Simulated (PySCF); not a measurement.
Magnetic susceptibility: `CC(OCCOCC)=O`, C$_{6}$H$_{12}$O$_{3}$

Geometry:
```json
{"atom": "C1", "x (Å)": "-3.138", "y (Å)": "0.476", "z (Å)": "0.596"}
{"atom": "C2", "x (Å)": "-2.616", "y (Å)": "-0.686", "z (Å)": "-0.247"}
{"atom": "O3", "x (Å)": "-1.610", "y (Å)": "-0.335", "z (Å)": "-1.179"}
{"atom": "C4", "x (Å)": "-0.426", "y (Å)": "0.217", "z (Å)": "-0.666"}
{"atom": "C5", "x (Å)": "0.403", "y (Å)": "-0.761", "z (Å)": "0.183"}
{"atom": "O6", "x (Å)": "1.581", "y (Å)": "-0.124", "z (Å)": "0.667"}
{"atom": "C7", "x (Å)": "2.635", "y (Å)": "-0.060", "z (Å)": "-0.160"}
{"atom": "C8", "x (Å)": "3.781", "y (Å)": "0.665", "z (Å)": "0.494"}
{"atom": "O9", "x (Å)": "2.647", "y (Å)": "-0.524", "z (Å)": "-1.267"}
{"atom": "H10", "x (Å)": "-2.396", "y (Å)": "0.808", "z (Å)": "1.319"}
{"atom": "H11", "x (Å)": "-4.023", "y (Å)": "0.153", "z (Å)": "1.138"}
{"atom": "H12", "x (Å)": "-3.405", "y (Å)": "1.312", "z (Å)": "-0.045"}
{"atom": "H13", "x (Å)": "-2.271", "y (Å)": "-1.498", "z (Å)": "0.408"}
{"atom": "H14", "x (Å)": "-3.421", "y (Å)": "-1.074", "z (Å)": "-0.875"}
{"atom": "H15", "x (Å)": "0.157", "y (Å)": "0.493", "z (Å)": "-1.549"}
{"atom": "H16", "x (Å)": "-0.623", "y (Å)": "1.123", "z (Å)": "-0.077"}
{"atom": "H17", "x (Å)": "-0.140", "y (Å)": "-1.072", "z (Å)": "1.078"}
{"atom": "H18", "x (Å)": "0.672", "y (Å)": "-1.633", "z (Å)": "-0.420"}
{"atom": "H19", "x (Å)": "3.584", "y (Å)": "0.803", "z (Å)": "1.552"}
{"atom": "H20", "x (Å)": "4.698", "y (Å)": "0.101", "z (Å)": "0.345"}
{"atom": "H21", "x (Å)": "3.900", "y (Å)": "1.634", "z (Å)": "0.015"}
```

Computed with GIAO mPW1PW91/pcSseg-0 magnetisability, non-relativistic, IEF-PCM tetrahydrofuran in PySCF. Geometry: GFN2-xTB.

How diamagnetic is it, and how anisotropic?

Isotropic -1429 × 10⁻³⁰ J/T², or -86.0 × 10⁻⁶ cm³/mol; principal values -1495, -1482, -1309 × 10⁻³⁰ J/T², anisotropy 180 × 10⁻³⁰ J/T² (root of half the summed squared differences of the principal values). The susceptibility is in cgs units.

Split it along the inertial axes a, b, c into diamagnetic and paramagnetic parts about the centre of mass, with the quadrupole moment.


```csv
axis,χ (10⁻⁶ cm³/mol),diamagnetic (10⁻⁶ cm³/mol),paramagnetic (10⁻⁶ cm³/mol),summed x² of all electrons (Å²),quadrupole Θ (D Å)
a,-89.0,-400.3,311.4,432.1,+10.66
b,-80.0,-1970.8,1890.9,62.0,-12.50
c,-89.2,-2096.3,2007.1,32.4,+1.84
```
Anisotropies 2χaa − χbb − χcc = -8.8 and 2χbb − χaa − χcc = +18.2 × 10⁻⁶ cm³/mol. Θ is traceless in Buckingham's convention.

Timing: the PySCF run behind this (21 atoms in its input) took 21 s on one thread of Arm Neoverse V2, with a peak memory of 0.7 GiB. The host was shared, so the time is rough.
